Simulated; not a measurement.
Reactions of `OC(F)(F)[SiH2]Cl`.

Program: an electronic-structure code. Geometries: PBE0-D4/def2-TZVP. ΔE: electronic, gas phase. CBS: MP2 limit from def2 TZ/QZ plus the TZ coupled-cluster correction, frozen cores. This one scheme is used for every species. For Ge outer-core shells are correlated without core-valence functions, which leaves a few kJ/mol of doubt a bond. Scalar relativity is left out up to krypton. One conformer a species, not always the lowest.

```tsv
reaction	CCSD/CBS(def2) (kJ/mol)	CCSD(T)/CBS(def2) (kJ/mol)
`OC(F)(F)[SiH2]Cl` + `CNC(C)C` → `CC(C)N(C)[SiH2]Cl` + `OC(F)F`	-102	-102
`OC(F)(F)[SiH2]Cl` + `N[CH]([AlH2])[SiH3]` → `NC([SiH3])[SiH2]Cl` + `O[C](F)(F)[AlH2]`	-10	-11
`OC(F)(F)[SiH2]Cl` + `C[SiH](O)O` → `O[SiH](O)C[SiH2]Cl` + `OC(F)F`	-55	-56
`OC(F)(F)[SiH2]Cl` + `[NH2][AlH2]` → `[AlH2][NH][SiH2]Cl` + `OC(F)F`	-108	-106
`OC(F)(F)[SiH2]Cl` + `N[Si](F)(F)Cl` → `F[Si](F)(Cl)N[SiH2]Cl` + `OC(F)F`	-103	-101
`OC(F)(F)[SiH2]Cl` + `CO[SiH2][S][GeH3]` → `CO[SiH2]S[SiH2]Cl` + `O[C](F)(F)[GeH3]`	1	-1
`OC(F)(F)[SiH2]Cl` + `[OH][Al]([Cl])[Cl]` → `[OH][Al]([Cl])[SiH2]Cl` + `OC(F)(F)Cl`	197	194
`OC(F)(F)[SiH2]Cl` + `F[SiH]([SiH3])[SiH3]` → `F[SiH]([SiH3])[SiH2]Cl` + `OC(F)(F)[SiH3]`	1	1
`OC(F)(F)[SiH2]Cl` + `CC1CO1` → `OC(F)(F)[SiH3]` + `ClCC1CO1`	157	156
```

Largest T1 diagnostic: 0.013, for `F[SiH]([SiH3])[SiH3]`.

Wall-clock times of runs on species here: PBE0-D4/def2-TZVP vibrational analysis (13 runs), 37 s to 3.5 min each. They ran on 2 to 4 threads of Arm Neoverse V1 or Arm Neoverse V2 (where recorded), plus one NVIDIA H100 GPU for one of the runs. Some shared hosts and GPUs; development build.
